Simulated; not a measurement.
The numbers below are computed, except where a source is named.
All-electron atom: Mc in [Rn] 5f14 6d9 7s2 7p3 6f1 (a chosen configuration; the ground configuration is not known).

Level of theory: Dirac Kohn-Sham, RPBE, spin-unpolarised, spherical densities, finite nucleus; open shells fill j = l - 1/2 first; Fermi nuclear charge, rms radius 6.1 fm (estimated from 0.836 A^(1/3) + 0.57 fm) (a radial shooting solver on a logarithmic mesh with Libxc functionals).

Energy parts (hartree):
total: -50980.6263
kinetic: 75166.4556
electron-nucleus: -143343.8123
Hartree: 17940.9401
exchange-correlation: -744.2097

Orbitals (lengths in bohr, moments of r in powers of bohr; r(90%) holds 90 % of the orbital's charge):
| orbital | occ. | eigenvalue (hartree) | <r^4> | <1/r> | r(90%) | <r^2> |
|---|---|---|---|---|---|---|
| 1s1/2 | 2 | -7566.945 | 5.249e-08 | 199.5 | 0.0179 | 0.0001279 |
| 2s1/2 | 2 | -1558.519 | 6.153e-06 | 54.06 | 0.0620 | 0.001805 |
| 2p1/2 | 2 | -1523.786 | 3.120e-06 | 55.28 | 0.0519 | 0.001141 |
| 2p3/2 | 4 | -1058.991 | 0.00001039 | 29.69 | 0.0706 | 0.002288 |
| 3s1/2 | 2 | -420.5805 | 0.0002238 | 18.75 | 0.152 | 0.01203 |
| 3p1/2 | 2 | -402.5050 | 0.0001777 | 18.94 | 0.144 | 0.01041 |
| 3p3/2 | 4 | -289.5984 | 0.0004215 | 12.14 | 0.178 | 0.01638 |
| 3d3/2 | 4 | -260.2771 | 0.0002518 | 12.04 | 0.157 | 0.01195 |
| 3d5/2 | 6 | -241.6884 | 0.0003113 | 11.10 | 0.166 | 0.01344 |
| 4s1/2 | 2 | -122.1037 | 0.004189 | 7.932 | 0.313 | 0.05407 |
| 4p1/2 | 2 | -112.9975 | 0.003982 | 7.899 | 0.310 | 0.05209 |
| 4p3/2 | 4 | -80.54398 | 0.008319 | 5.597 | 0.372 | 0.07591 |
| 4d3/2 | 4 | -66.19120 | 0.007794 | 5.429 | 0.368 | 0.07168 |
| 4d5/2 | 6 | -61.11368 | 0.009254 | 5.091 | 0.384 | 0.07833 |
| 4f5/2 | 6 | -42.31929 | 0.007402 | 4.881 | 0.365 | 0.06642 |
| 4f7/2 | 8 | -40.81223 | 0.008014 | 4.755 | 0.372 | 0.06932 |
| 5s1/2 | 2 | -32.86002 | 0.05953 | 3.664 | 0.605 | 0.2072 |
| 5p1/2 | 2 | -28.69415 | 0.06396 | 3.576 | 0.617 | 0.2133 |
| 5p3/2 | 4 | -19.22968 | 0.1315 | 2.686 | 0.739 | 0.3062 |
| 5d3/2 | 4 | -13.11281 | 0.1693 | 2.487 | 0.789 | 0.3412 |
| 5d5/2 | 6 | -11.79933 | 0.2022 | 2.347 | 0.825 | 0.3728 |
| 5f5/2 | 6 | -4.51904 | 0.3867 | 1.998 | 0.971 | 0.4884 |
| 5f7/2 | 8 | -4.22726 | 0.4253 | 1.946 | 0.995 | 0.5115 |
| 6s1/2 | 2 | -6.71127 | 0.9612 | 1.654 | 1.21 | 0.8317 |
| 6p1/2 | 2 | -5.14139 | 1.231 | 1.549 | 1.29 | 0.9325 |
| 6p3/2 | 4 | -3.02099 | 2.943 | 1.169 | 1.61 | 1.433 |
| 6d3/2 | 4 | -1.17082 | 7.783 | 0.9308 | 2.05 | 2.226 |
| 6d5/2 | 5 | -0.98340 | 10.26 | 0.8664 | 2.20 | 2.539 |
| 6f5/2 | 1 | -0.01606 | 127800 | 0.06733 | 23.3 | 302.7 |
| 6f7/2 | 0 | -0.01606 | 127900 | 0.06729 | 23.3 | 302.8 |
| 7s1/2 | 2 | -0.90249 | 29.97 | 0.6496 | 2.87 | 4.518 |
| 7p1/2 | 2 | -0.52752 | 61.11 | 0.5478 | 3.44 | 6.279 |
| 7p3/2 | 1 | -0.28866 | 212.7 | 0.3936 | 4.72 | 11.55 |

The highest occupied level is 6f5/2 at -0.437 eV. The density falls to 0.001 e/bohr^3 at r = 4.40 bohr.

The calculation behind this needed 0.38 s of wall time on one thread (processor not recorded).
